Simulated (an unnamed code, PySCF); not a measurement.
Complex: HF (SMILES F) (first 2 atoms) with CHF3 (SMILES FC(F)F); geometry from B3LYP-D3(BJ)/def2-TZVP.
(charge 0, multiplicity 1):
| atom | x (Å) | y (Å) | z (Å) |
|---|---|---|---|
| F | 0.2502 | 0.2326 | -0.1442 |
| H | -0.0247 | 0.9142 | 0.4229 |
| F | -0.1762 | 1.1191 | 2.4388 |
| C | 0.2081 | -0.0561 | 3.0036 |
| F | -0.8318 | -0.5392 | 3.6869 |
| F | 1.2019 | 0.2067 | 3.8550 |
| H | 0.5263 | -0.7493 | 2.2263 |

Counterpoise-corrected where a basis set is named; no monomer relaxation. Rows marked so take none.

Frozen-core correlation. Rows in STO-3G carry no dispersion term and start afresh at each structure.

The values were computed with the unnamed code with Gaussian orbitals; PySCF for STO-3G rows, the dispersion terms. Values without a source in brackets are computed.

```json
[
 {"level": "HF/STO-3G (no counterpoise)", "interaction energy (kcal/mol)": "-1.77"},
 {"level": "HF/aug-cc-pVTZ", "interaction energy (kcal/mol)": "-1.88"},
 {"level": "B97M-V/def2-TZVPPD", "interaction energy (kcal/mol)": "-3.23"},
 {"level": "PBE0-D3(BJ)/def2-TZVPPD", "interaction energy (kcal/mol)": "-3.03"},
 {"level": "CAM-B3LYP/def2-TZVPPD", "interaction energy (kcal/mol)": "-3.09"},
 {"level": "wB97M-V/def2-TZVPPD", "interaction energy (kcal/mol)": "-3.09"},
 {"level": "B2PLYP-D4/def2-TZVPPD", "interaction energy (kcal/mol)": "-2.91"},
 {"level": "MP2/aug-cc-pVTZ", "interaction energy (kcal/mol)": "-2.73"},
 {"level": "CCSD/aug-cc-pVDZ", "interaction energy (kcal/mol)": "[?]"}
]
```

**Question.** Fill in the missing entries.

**Answer.** 
- CCSD/aug-cc-pVDZ, interaction energy (kcal/mol): -2.49
